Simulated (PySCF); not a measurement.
Intended: C3H9GeO4, charge -1, singlet, geometry from GFN2-xTB (a state made from the parent by changing its charge) (in this run its highest filled SCF level lies above zero, so its values depend strongly on the basis, on diffuse functions most of all), HF/STO-3G (PySCF).

The PySCF input:
```python
from pyscf import gto, scf

mol = gto.Mole()
mol.atom = '''
    C    -0.338608    2.532708    0.664953
    O    -0.032586    1.805286   -0.486827
    Ge    0.032385    0.010494   -0.426123
    O     0.392344   -0.820197   -1.756505
    O    -1.606043   -0.308012    0.370612
    C    -2.014981   -1.613028    0.609513
    O     1.192611   -0.287906    1.012037
    C     2.255550   -1.172154    0.888525
    H    -0.250832    3.597383    0.414414
    H    -1.356232    2.327911    1.007734
    H     0.349584    2.299537    1.481854
    H    -1.843612   -2.263707   -0.255940
    H    -1.491659   -2.052322    1.469242
    H    -3.091170   -1.595771    0.829069
    H     2.140245   -2.002204    1.601609
    H     3.198189   -0.653134    1.114892
    H     2.326813   -1.592002   -0.119427
'''
mol.basis = 'sto-3g'
mol.spin = 0
mol.verbose = 4
mol.build()

mf = scf.RHF(mol)
mf.kernel()
mf.analyze()
```

Output, abridged:

```
Traceback (most recent call last):
  File "input.py", line 26, in <module>
  File "site-packages/pyscf/gto/mole.py", line 2604, in build
  File "site-packages/pyscf/gto/mole.py", line 2392, in nelec
RuntimeError: Electron number 91 and spin 0 are not consistent
Note mol.spin = 2S = Nalpha - Nbeta, not 2S+1
```

Problem. Find the mistake and give the fix.

Solution. The charge was left out. The program stops before any SCF cycle: `RuntimeError: Electron number 91 and spin 0 are not consistent`. Mend: charge=-1.
```diff
 mol.basis = 'sto-3g'
+mol.charge = -1
 mol.spin = 0
```
The mended run converges to -2464.45521 Eh.
